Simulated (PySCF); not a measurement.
A species of formula C5H5NO has this rotational fingerprint, computed with PBE0/def2-SVPD in PySCF (dipole) on a GFN2-xTB geometry, gas phase:

- Rotational constants: A = 4583, B = 1953, C = 1370 MHz
- Dipole components: |μa| = 1.84 D, |μb| = 2.94 D, |μc| = 0.00 D
- Inertial defect: 0.00 u·Å²
- κ: -0.64

Task: Which candidate fits, each taken in the one conformer that was computed?
A. `[CH2:1]=[CH:2][O:3]/[CH:4]=[CH:5]/[C:6]#[N:7]` with C1–C2–O3–C4 180°, C2–O3–C4–C5 180°
B. `[CH2:1]=[CH:2][O:3]/[CH:4]=[CH:5]\[C:6]#[N:7]` with C1–C2–O3–C4 -179°, C2–O3–C4–C5 0°
C. `[CH3:1][O:2][C@H:3]1[CH:4]=[C:5]1[C:6]#[N:7]` with C1–O2–C3–C4 -145°
D. `[CH:1]#[C:2]/[CH:3]=[CH:4]\[NH:5][CH:6]=[O:7]` with C3–C4–N5–C6 180°, C4–N5–C6–O7 0°

Result: B. It is C=CO/C=C\C#N, an asymmetric top, point group Cs. The candidates at the same level (rigid rotor, commonest isotopes):

| SMILES | A (MHz) | B (MHz) | C (MHz) | μa (D) | μb (D) | μc (D) | Δ (u·Å²) | point group | rotor |
| --- | --- | --- | --- | --- | --- | --- | --- | --- | --- |
| C#C/C=C\NC=O | 9448 | 1309 | 1150 | 2.39 | 1.73 | 0.00 | 0.00 | Cs | near-prolate asymmetric top |
| C=CO/C=C/C#N | 25390 | 961.8 | 926.7 | 4.87 | 0.05 | 0.00 | 0.00 | Cs | near-prolate asymmetric top |
| CO[C@H]1C=C1C#N | 4801 | 1901 | 1429 | 2.47 | 1.69 | 0.80 | -17.45 | C1 | asymmetric top |
| C=CO/C=C\C#N | 4583 | 1953 | 1370 | 1.84 | 2.94 | 0.00 | 0.00 | Cs | asymmetric top |

`C=CO/C=C/C#N` has A 454 % too high; `C#C/C=C\NC=O` has A 106 % too high; `CO[C@H]1C=C1C#N` has A 5 % too high. In the right answer the mirror of this Cs structure is the ab plane, so μc vanishes by symmetry (the 0.01 D computed is a residue). No structure here is proved a minimum.

Time and hardware: 4 timed runs behind this (TDDFT PBE0/def2-SVPD; inputs of 12 atoms) took 18 to 65 s of wall time each, on one thread of Arm Neoverse V2 or Intel Xeon Platinum 8581C (where recorded). Some hosts were shared with other jobs, which can slow a run.
